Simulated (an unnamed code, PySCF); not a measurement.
Reaction R1 → P1, each structure at its B3LYP-D3(BJ)/def2-TZVP stationary point, reached from a drawn start; harmonic modes at that level show minima.
R1, H9NOSn2 (SMILES N.[SnH3][O][SnH3]) (charge 0, multiplicity 1, Z-matrix in Å and degrees):
```
O
Sn 1 1.9709
Sn 1 1.9944 2 126.91
H 3 1.7065 1 110.86 2 -114.32
H 3 1.7065 4 116.78 1 128.26
H 2 1.7104 1 104.16 3 -179.93
H 2 1.7145 6 111.93 1 -117.22
H 2 1.7145 6 111.92 7 -125.56
H 3 1.7381 4 108.11 5 122.08
H 1 2.1646 2 143.31 6 0.05
N 10 1.0162 1 120.95 2 -180.00
H 11 1.0127 10 108.87 1 -121.05
H 11 1.0127 12 108.31 10 118.22
```
P1, H9NOSn2 (SMILES [NH2][SnH3].[OH][SnH3]) (charge 0, multiplicity 1):
```xyz
13

Sn    -1.3397    -1.3474    -0.0881
H     -2.4842    -2.5091    -0.6351
H     -1.3402    -0.0261    -1.1978
H     -1.7733    -0.7898     1.4695
N      0.4269    -2.3623     0.0464
H      1.1962    -1.7033     0.0849
H      0.5799    -2.9926    -0.7316
Sn     0.7403     2.3297    -0.1794
H     -0.8536     2.8915     0.0710
H      1.0841     1.9505    -1.8005
H      1.8966     3.3740     0.5309
O      0.9224     0.5631     0.7347
H      0.9444     0.6218     1.6953
```

P less R. No zero-point or thermal terms; no spin–orbit coupling. One arrangement of each flexible species, with no search for the lowest. No counterpoise correction.

Correlated levels freeze the cores. In cc and def2 sets filled d and f shells under p-block atoms count as core.

The values were computed with the unnamed code (Gaussian orbitals); PySCF for M06-2X and the D3/D4 terms. No computed number here is a measurement. Elements past Kr take the def2 small-core potentials, without spin–orbit coupling.

```json
[
 {"level": "PBE-D3(BJ)/def2-TZVPPD", "reaction energy (kcal/mol)": "8.36"},
 {"level": "BLYP-D3(BJ)/def2-TZVPPD", "reaction energy (kcal/mol)": "8.69"},
 {"level": "revPBE/def2-TZVPPD", "reaction energy (kcal/mol)": "8.22"},
 {"level": "revPBE-D3(BJ)/def2-TZVPPD", "reaction energy (kcal/mol)": "7.91"},
 {"level": "B3LYP-D3(BJ)/def2-TZVPPD", "reaction energy (kcal/mol)": "8.63"},
 {"level": "B3LYP-D4/def2-TZVPPD", "reaction energy (kcal/mol)": "8.82"},
 {"level": "M06-2X/def2-TZVPPD", "reaction energy (kcal/mol)": "___"},
 {"level": "SCS-MP2/def2-QZVPPD", "reaction energy (kcal/mol)": "___"},
 {"level": "CCSD(T)/def2-TZVPPD", "reaction energy (kcal/mol)": "___"}
]
```

Problem. Complete the blanks.

Solution. 
- M06-2X/def2-TZVPPD, reaction energy (kcal/mol): 9.67
- SCS-MP2/def2-QZVPPD, reaction energy (kcal/mol): 10.35
- CCSD(T)/def2-TZVPPD, reaction energy (kcal/mol): 9.45

The unnamed code is a program for electronic structure.
